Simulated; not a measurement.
`COB(C)Br` + `[OH][Cd][F]` → `C[O][Cd][F]` + `COBBr`  (substitution at a C–B bond)

Gas-phase electronic energies from the program, PBE0-D4/def2-TZVP geometries. CCSD(T)/CBS is the MP2 limit (def2-TZVPP, def2-QZVPP) plus CCSD(T) − MP2 in def2-TZVPP, frozen cores. Functionals use def2-TZVPP. B3LYP here is the variant with VWN-RPA as its local correlation; programs differ in this. HSE06 is defined as in plane-wave codes. Elements past krypton have def2 core potentials. For Br, Cd outer-core shells are correlated without core-valence functions, which leaves a few kJ/mol of doubt a bond. Scalar relativity is left out up to krypton. One conformer a species, not always the lowest.

```csv
level,ΔE (kcal/mol),difference from CCSD(T)/CBS
PBE-D4,28.0,-1.6
B3LYP-D4,27.0,-2.6
r2SCAN0-D4,29.2,-0.4
HSE06-D4,28.7,-0.9
ωB97M-V,28.8,-0.8
B2PLYP,27.2,-2.4
PBE,27.3,-2.3
revPBE,26.2,-3.4
r2SCAN,28.5,-1.1
B3LYP,25.9,-3.7
r2SCANh,28.7,-0.9
LC-ωPBE,28.4,-1.2
CCSD(T)/def2-SVP,24.0,-5.6
SCS-MP2/def2-TZVPP,27.8,-1.8
CCSD(T)/def2-TZVPP,28.1,-1.5
MP2/CBS(def2),31.6,2.0
CCSD(T)/CBS,29.6,0
```

Largest T1 diagnostic among the species: 0.018.

The D4 term adds +1.1 kcal/mol with B3LYP and +0.6 kcal/mol with PBE0; it sums over pairs of atoms, weighted by their polarisabilities, and B3LYP, whose exchange is more repulsive, gets the larger term. At CCSD(T), def2-SVP lies −5.6 kcal/mol from the extrapolated value and def2-TZVPP −1.5 kcal/mol. From BLYP to BHLYP (50 % exact exchange), in def2-TZVPP and without D4, ΔE moves by +1.7 kcal/mol.

CCSD(T)/CBS has its own doubt, a few kJ/mol and more with outer-core shells, so smaller differences from it don't rank the levels.

Wall-clock times of runs on species here (4 to 11 atoms): PBE-D4/def2-TZVPP single point (4 runs), 1.1 to 8.5 s each; r2SCAN0-D4/def2-TZVPP single point (4 runs), 2 to 10 s each; CCSD(T)/def2-SVP single point (4 runs), 1.9 to 19 s each; B97M-V/def2-TZVPP single point (4 runs), 3.9 to 19 s each; PBE0-D4/def2-TZVP relaxation (4 runs), 11 s to 2.4 min each; CCSD(T)/def2-TZVPP single point (4 runs), 13 s to 7.8 min each. They ran on 2 to 4 threads (processor not recorded). The program was a development build.
